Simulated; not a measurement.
Numerical settings for neutral flerovium, [Rn] 5f14 6d10 7s2 7p2. All-electron calculation, Dirac Kohn-Sham, PBE, spin-unpolarised, spherical densities, finite nucleus; open shells fill j = l - 1/2 first; Fermi nuclear charge, rms radius 6.1 fm (estimated from 0.836 A^(1/3) + 0.57 fm). Program: a radial shooting solver on a logarithmic mesh with Libxc functionals. The defaults (mesh step 0.008 in ln r, mesh end at 40 bohr or more with all orbitals vanishing there, Anderson mixing 0.5 over 9 steps, residual threshold near 1e-9 with the energy settled to 1e-9 hartree or 1e-11 of itself, here a cap of 92 iterations) give E = -49746.236 hartree and 7p1/2 at -4.920 eV in 15 iterations. Run on one thread of a shared host, so times are rough (Arm Neoverse V2): 0.21 s of CPU time, 0.21 s wall, 15 iterations on 2440 mesh points. Changes against that run (0 stands for a change within the tolerance of the run):

setting                     iterations  converged  E (mhartree)  e(7p1/2) (meV)  CPU (s)
mesh step in ln r 0.2                4         no      diverged               -     0.01
mesh step in ln r 0.08               2         no      diverged               -     0.02
mesh step in ln r 0.03              15        yes       +0.0523               0     0.07
mesh end (bohr) 20                  15        yes             0               0      0.2
mesh end (bohr) 12                  15        yes       +0.0169           +2.04      0.2
residual threshold 1e-16            92         no             0               0     0.55
residual threshold 1e-13            24        yes             0               0     0.26
mixing 2.5                          17        yes             0               0     0.24
linear mixing, mixing 0.2           91        yes             0               0     0.85
linear mixing, mixing 0.05          92         no        +0.192           -35.3        1
mixing history 3                    17        yes             0               0     0.22
iteration cap 2                      2         no     +4.42e+03       -6.68e+03     0.05

No run marked as converged misses the energy by more than 1 mhartree. A mesh that ends early acts as a hard wall.
